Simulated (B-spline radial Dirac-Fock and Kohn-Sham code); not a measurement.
**Form factor and incoherent scattering function of Hs⁷²⁺**

System: the Hs⁷²⁺ ion, [Ar] 3d10 4s2 4p6 (predicted ground configuration).

The run's input, task.json:

```json
{"items": [{
  "Z": 108,
  "q": 72,
  "cfg": [[1, 0, 2], [2, 0, 2], [2, 1, 6], [3, 0, 2], [3, 1, 6], [3, 2, 10], [4, 0, 2], [4, 1, 6]],
  "A": 269,
  "rrms": 5.9666,
  "do": ["scatter"],
  "s": [0.0, 0.08, 0.1, 0.11, 0.13, 0.16, 0.18, 0.21, 0.25, 0.29, 0.33, 0.39, 0.45, 0.53, 0.62, 0.72, 0.83, 0.97, 1.13, 1.32, 1.54, 1.79, 2.08],
  "pz": [0, 0.1, 0.14, 0.21, 0.29, 0.42, 0.6, 0.86, 1.2, 1.8, 2.5, 3.6, 5.2, 7.5, 11.0, 15.0, 22.0, 31.0, 45.0, 64.0, 92.0],
  "hv_scatter": [5000, 8047.8, 10000, 30000, 100000, 200000, 500000, 1000000]
}]}
```

Command: `python xray_run.py task.json out`

Model: configuration-average Dirac-Fock orbitals. Program: a radial finite-basis atomic code. f₀ is the Fourier transform of the spherical electron density, S the Waller-Hartree incoherent function, and s = sin θ/λ.

| s (Å⁻¹) | f₀ | S |
| --- | --- | --- |
| 0 | 36.000 | 0.000 |
| 0.08 | 35.962 | 0.038 |
| 0.1 | 35.941 | 0.060 |
| 0.11 | 35.929 | 0.072 |
| 0.13 | 35.901 | 0.101 |
| 0.16 | 35.850 | 0.152 |
| 0.18 | 35.810 | 0.192 |
| 0.21 | 35.742 | 0.261 |
| 0.25 | 35.635 | 0.368 |
| 0.29 | 35.510 | 0.492 |
| 0.33 | 35.368 | 0.632 |
| 0.39 | 35.123 | 0.872 |
| 0.45 | 34.841 | 1.144 |
| 0.53 | 34.411 | 1.553 |
| 0.62 | 33.857 | 2.066 |
| 0.72 | 33.165 | 2.690 |
| 0.83 | 32.322 | 3.425 |
| 0.97 | 31.149 | 4.407 |
| 1.13 | 29.710 | 5.559 |
| 1.32 | 27.925 | 6.925 |
| 1.54 | 25.844 | 8.469 |
| 1.79 | 23.566 | 10.146 |
| 2.08 | 21.147 | 11.968 |

f₀ starts at the number of electrons, 36. The sum of ⟨r²⟩ over the electrons is 0.7998 bohr².

Values without a named source are computed, but for edge energies of neutral atoms, which are taken from tables.
